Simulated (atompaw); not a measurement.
H PAW (atompaw): all-electron and pseudo phase curves

```json
{
  "Element": "H",
  "Generator": "atompaw 4.2.0.5",
  "Type": "PAW",
  "Functional": "PBEsol",
  "Relativity": "non-relativistic",
  "Frozen core": "none",
  "Valence charge": "1",
  "Reference configuration": "1s1",
  "Partial waves": "1s (bound): rc 0.70 bohr; 1s channel at 0.35 Ry: rc 0.70 bohr; 2p channel at 0.45 Ry: rc 0.70 bohr; 2p channel at 0.9 Ry: rc 0.70 bohr",
  "Local potential": "troulliermartins scheme with l = 2 at 0.5 Ry, radius 0.50 bohr",
  "Core correction": "none",
  "Augmentation charge": "sinc compensation charge, radius 0.60 bohr; PAW radius 0.70 bohr; waves and projectors: custom rrkj gramschmidtortho"
}
```

The phase is arctan(r·u′/u) with u = r·R(r), unwrapped; energies in Ry, scanned from -2 to 5 Ry. A pole is an energy at which the radial function vanishes at the test radius. The pseudo phase is shifted by a multiple of π to meet the all-electron one at the reference energy, and phase errors are pseudo minus all-electron; the curves can meet again beyond the range given. Levels narrower than the energy grid can be missing from the lists of poles.

**Question.** For each channel, where are the poles, and over which energies does the pseudopotential scatter like the atom?

**Answer.**

```
channel  radius (bohr)  reference energy (Ry)  poles, all-electron  poles, pseudo  unbroken range about the reference energy with phases within 0.05 rad  phase error 1 Ry above the reference energy (rad)
      s           0.70                  -0.47                 none           none                                                        the whole range                                             -0.000
      p           0.70                   0.45                 none           none                                                        the whole range                                             +0.000
```

Phases in the s channel:

| E (Ry) | all-electron | pseudo |
| --- | --- | --- |
| -2.00 | 0.580 | 0.580 |
| -1.76 | 0.544 | 0.544 |
| -1.52 | 0.506 | 0.506 |
| -1.28 | 0.466 | 0.466 |
| -1.04 | 0.422 | 0.422 |
| -0.80 | 0.376 | 0.376 |
| -0.56 | 0.327 | 0.327 |
| -0.32 | 0.275 | 0.275 |
| -0.08 | 0.220 | 0.220 |
| 0.16 | 0.162 | 0.162 |
| 0.40 | 0.101 | 0.101 |
| 0.64 | 0.038 | 0.038 |
| 0.88 | -0.028 | -0.028 |
| 1.12 | -0.095 | -0.095 |
| 1.36 | -0.163 | -0.163 |
| 1.60 | -0.232 | -0.232 |
| 1.84 | -0.300 | -0.300 |
| 2.08 | -0.368 | -0.368 |
| 2.32 | -0.435 | -0.435 |
| 2.56 | -0.500 | -0.500 |
| 2.80 | -0.563 | -0.563 |
| 3.04 | -0.623 | -0.623 |
| 3.28 | -0.680 | -0.680 |
| 3.52 | -0.735 | -0.735 |
| 3.76 | -0.786 | -0.786 |
| 4.00 | -0.835 | -0.835 |
| 4.24 | -0.881 | -0.881 |
| 4.48 | -0.923 | -0.923 |
| 4.72 | -0.964 | -0.964 |
| 4.96 | -1.001 | -1.001 |

Run time: the atompaw run behind this needed 0.32 s on one thread (processor not recorded).
